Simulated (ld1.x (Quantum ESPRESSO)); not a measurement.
Pseudopotential generation for La: PAW, LDA (PZ), scalar-relativistic.

The input file (ld1.x (Quantum ESPRESSO) 7.5):

```
&input
   title='La', zed=57., rel=1, dft='PZ', iswitch=3,
   config='[Xe] 4f0 5d1 6s1 6p0',
   nld=4, rlderiv=3.80, eminld=-5.0, emaxld=5.0, deld=0.02
 /
 &inputp
   pseudotype=3, lpaw=.true., tm=.true., lloc=-1, rcloc=1.05,
   nlcc=.true., new_core_ps=.true., rcore=0.55,
   which_augfun='PSQ', rmatch_augfun_nc=.true.,
   file_pseudopw='La.UPF', file_wfcaegen='ae.wfc', file_wfcncgen='nc.wfc', file_beta='beta', file_chi='chi', file_wfcusgen='us.wfc'
 /
8
5S  1  0   2.00   0.00  1.95  2.25  0.0
6S  2  0   1.00   0.00  1.95  2.25  0.0
5P  2  1   6.00   0.00  2.30  2.80  0.0
6P  3  1   0.00   0.00  2.30  2.80  0.0
5D  3  2   1.00   0.00  2.90  3.50  0.0
5D  3  2   0.00   0.10  2.90  3.50  0.0
4F  4  3   0.00   0.00  0.85  0.90  0.0
4F  4  3   0.00   0.05  0.85  0.90  0.0
 &test
   configts(1)='4f0 5s2 5p6 5d1 6s1 6p0'
 /
```

Command:

```bash
ld1.x < La.in > La.out
```

Resulting log (shortened: banner, matrices, multipoles, cross overlaps and the repeated all-electron block are left out):

```
Program LD1 v.7.5
     --------------------------- All-electron run ----------------------------

     La
     scalar relativistic calculation

     atomic number is 57.00
     dft =PZ   lsd =0 sic =0 latt =0  beta=0.20 tr2=1.0E-14
     Exchange-correlation= PZ
                           (   1   1   0   0   0   0   0)
     mesh =1253 r(mesh) = 100.17801 a.u. xmin = -7.00 dx = 0.01250
     1 Ry =  13.60569312 eV, c = 137.03599908

     n l     nl                  e(Ry)          e(Ha)          e(eV)
     1 0     1S 1( 2.00)     -2845.7329     -1422.8665    -38718.1689
     2 0     2S 1( 2.00)      -453.4608      -226.7304     -6169.6483
     2 1     2P 1( 6.00)      -406.6694      -203.3347     -5533.0193
     3 0     3S 1( 2.00)       -97.3006       -48.6503     -1323.8424
     3 1     3P 1( 6.00)       -82.3576       -41.1788     -1120.5320
     4 0     4S 1( 2.00)       -19.9711        -9.9855      -271.7200
     4 1     4P 1( 6.00)       -15.1071        -7.5535      -205.5421
     3 2     3D 1(10.00)       -60.8305       -30.4153      -827.6418
     5 0     5S 1( 2.00)        -3.3043        -1.6522       -44.9580
     5 1     5P 1( 6.00)        -2.0829        -1.0414       -28.3389
     4 2     4D 1(10.00)        -8.0673        -4.0337      -109.7614
     4 3     4F 1( 0.00)        -0.7704        -0.3852       -10.4820
     5 2     5D 1( 1.00)        -0.6387        -0.3194        -8.6905
     6 0     6S 1( 1.00)        -0.6323        -0.3162        -8.6034
     6 1     6P 1( 0.00)        -0.4084        -0.2042        -5.5569

     final scf error:  6.3E-16 reached in  30 iterations

     Etot =  -16973.294344 Ry,   -8486.647172 Ha, -230933.434125 eV

     Ekin =   17950.153241 Ry,    8975.076621 Ha,  244224.276509 eV
     Encl =  -41065.033734 Ry,  -20532.516867 Ha, -558718.247070 eV
     Eh   =    6534.569594 Ry,    3267.284797 Ha,   88907.348590 eV
     Exc  =    -392.983445 Ry,    -196.491722 Ha,   -5346.812154 eV

     normalization and overlap integrals

     s(1S/1S) =  1.000000  <r> =   0.0251  <r2> =    0.0009  r(max) =   0.0161
     s(2S/2S) =  1.000000  <r> =   0.1075  <r2> =    0.0136  r(max) =   0.0914
     s(2P/2P) =  1.000000  <r> =   0.0943  <r2> =    0.0108  r(max) =   0.0729
     s(3S/3S) =  1.000000  <r> =   0.2856  <r2> =    0.0932  r(max) =   0.2610
     s(3P/3P) =  1.000000  <r> =   0.2835  <r2> =    0.0932  r(max) =   0.2546
     s(4S/4S) =  1.000000  <r> =   0.6545  <r2> =    0.4835  r(max) =   0.6108
     s(4P/4P) =  1.000000  <r> =   0.6936  <r2> =    0.5470  r(max) =   0.6341
     s(3D/3D) =  1.000000  <r> =   0.2601  <r2> =    0.0798  r(max) =   0.2111
     s(5S/5S) =  1.000000  <r> =   1.5527  <r2> =    2.7088  r(max) =   1.4112
     s(5P/5P) =  1.000000  <r> =   1.7986  <r2> =    3.6643  r(max) =   1.5792
     s(4D/4D) =  1.000000  <r> =   0.7680  <r2> =    0.6843  r(max) =   0.6750
     s(4F/4F) =  1.000000  <r> =   1.1646  <r2> =    1.7994  r(max) =   0.7460
     s(5D/5D) =  1.000000  <r> =   2.7729  <r2> =    9.0076  r(max) =   2.1857
     s(6S/6S) =  1.000000  <r> =   4.0062  <r2> =   17.9596  r(max) =   3.5589
     s(6P/6P) =  1.000000  <r> =   4.9593  <r2> =   27.5506  r(max) =   4.4015

     ------------------------ End of All-electron run ------------------------

     --------------------- Generating PAW atomic setup --------------------

      Generating local potential from pseudized AE potential:
      Matching radius rcloc =   1.0500

      Local pseudo, rcloc= 1.059 Estimated cut-off energy=    21.79 Ry

      Computing core charge for nlcc:

       r > 0.55 : true rho core
      Core charge pseudized with two Bessel functions
      Integrated core pseudo-charge :  21.52
      Wfc-us  5S rcutus= 2.241  Estimated cut-off energy=    10.70 Ry
      Wfc-us  6S rcutus= 2.241  Estimated cut-off energy=    20.88 Ry
      Wfc-us  5P rcutus= 2.807  Estimated cut-off energy=    10.87 Ry
      Wfc-us  6P rcutus= 2.807  Estimated cut-off energy=    20.16 Ry
      Wfc-us  5D rcutus= 3.515  Estimated cut-off energy=     9.47 Ry
      Wfc-us  5D rcutus= 3.515  Estimated cut-off energy=    16.20 Ry
      Wfc-us  4F rcutus= 0.911  Estimated cut-off energy=   185.21 Ry
      Wfc-us  4F rcutus= 0.911  Estimated cut-off energy=   187.66 Ry

     Required augmentation: PSQ   radius:    3.500000
      Problem with multipole  5  2:  5  2 l3=  4      0.0000197

     Q pseudized with Bessel functions
     Expected ecutrho=     810.6220 due to l1=  3   l2=  3

     Estimated PAW energy = -444.487561 Ryd

     ------------------- End of pseudopotential generation -------------------

     Computing logarithmic derivative in   3.81225
     Computing logarithmic derivative in   3.81225
     Computing the partial wave expansion
     R is outside the sphere for l=    0 j= 0.00
     R is outside the sphere for l=    0 j= 0.00
     R is outside the sphere for l=    1 j= 0.00
     R is outside the sphere for l=    1 j= 0.00
     R is outside the sphere for l=    2 j= 0.00
     R is outside the sphere for l=    2 j= 0.00
     R is outside the sphere for l=    3 j= 0.00
     R is outside the sphere for l=    3 j= 0.00

     ---------------------- Testing the pseudopotential ----------------------

     La
     scalar relativistic calculation

     atomic number is 57.00   valence charge is 11.00
     dft = SLA  PZ   NOGX NOGC   lsd =0 sic =0 latt =0  beta=0.20 tr2=1.0E-14
     mesh =1253 r(mesh) = 100.17801 xmin = -7.00 dx = 0.01250

     n l     nl             e AE (Ry)        e PS (Ry)    De AE-PS (Ry)
     4 3     4F   1( 0.00)       -0.77042       -0.77030       -0.00011
     1 0     5S   1( 2.00)       -3.30435       -3.30433       -0.00002
     2 1     5P   1( 6.00)       -2.08287       -2.08285       -0.00002
     3 2     5D   1( 1.00)       -0.63874       -0.63873       -0.00001
     2 0     6S   1( 1.00)       -0.63234       -0.63233       -0.00001
     3 1     6P   1( 0.00)       -0.40842       -0.40842       -0.00000

     eps = 6.6E-15  iter =  6

     Etot =  -16973.294344 Ry,   -8486.647172 Ha, -230933.434125 eV
     Etotps =  -444.487558 Ry,    -222.243779 Ha,   -6047.561305 eV

     Ekin =     108.664648 Ry,      54.332324 Ha,    1478.457856 eV
     Encl =    -205.063668 Ry,    -102.531834 Ha,   -2790.033335 eV
     Ehrt =      44.894932 Ry,      22.447466 Ha,     610.826670 eV
     Ecxc =    -392.983470 Ry,    -196.491735 Ha,   -5346.812496 eV
     (Ecc =     -57.420250 Ry,     -28.710125 Ha,    -781.242305 eV)

     ---------------------- End of pseudopotential test ----------------------
```

The ghost test of this file was not conclusive. Its overlap operator is not positive definite in a basis up to 400 Ry (lowest eigenvalue s -0.11, p -0.44, d -0.72), so the file is unfit for use: the generalised eigenproblem breaks down once the basis is large enough, and its test numbers describe a broken file.

Generation and configuration tests took about 3.4 s on one core of a shared server CPU.

Transferability test of the new file with ld1.x, input:

```
&input
   title='La', zed=57., rel=1, dft='PZ', iswitch=2,
   config='[Xe] 4f0 5d1 6s1 6p0'
 /
 &test
   file_pseudo='La.UPF', nconf=10,
   configts(1)='4f0 5s2 5p6 5d1 6s1 6p0',
   configts(2)='4f0 5s2 5p6 5d1 6s2 6p0',
   configts(3)='4f0 5s2 5p6 5d1 6s0 6p0',
   configts(4)='4f0 5s2 5p6 5d0 6s0 6p0',
   configts(5)='4f1 5s2 5p6 5d1 6s0 6p0',
   configts(6)='4f0 5s2 5p6 5d0 6s2 6p1',
   configts(7)='4f0 5s2 5p6 5d0 6s2 6p0',
   configts(8)='4f0 5s2 5p6 5d1 6s1.5 6p0',
   configts(9)='4f0 5s2 5p6 5d1 6s1 6p0', lsdts(9)=1,
   configts(10)='4f0 5s2 5p6 5d1 6s2 6p0', lsdts(10)=1
 /
```

```bash
ld1.x < La.test.in > La.test.out
```

Pseudopotential blocks of its output, shortened (energy terms left out):

```
     ---------------------- Testing the pseudopotential ----------------------

     n l     nl             e AE (Ry)        e PS (Ry)    De AE-PS (Ry)
     4 3     4F   1( 0.00)       -0.77042       -0.77030       -0.00011
     1 0     5S   1( 2.00)       -3.30435       -3.30433       -0.00002
     2 1     5P   1( 6.00)       -2.08287       -2.08285       -0.00002
     3 2     5D   1( 1.00)       -0.63874       -0.63873       -0.00001
     2 0     6S   1( 1.00)       -0.63234       -0.63233       -0.00001
     3 1     6P   1( 0.00)       -0.40842       -0.40842       -0.00000

     eps = 6.6E-15  iter =  6

     Etot =  -16973.294344 Ry,   -8486.647172 Ha, -230933.434125 eV
     Etotps =  -444.487558 Ry,    -222.243779 Ha,   -6047.561305 eV

     ---------------------- End of pseudopotential test ----------------------
```

The test run then stopped with an error in new_paw_hamiltonian: “negative rho”.
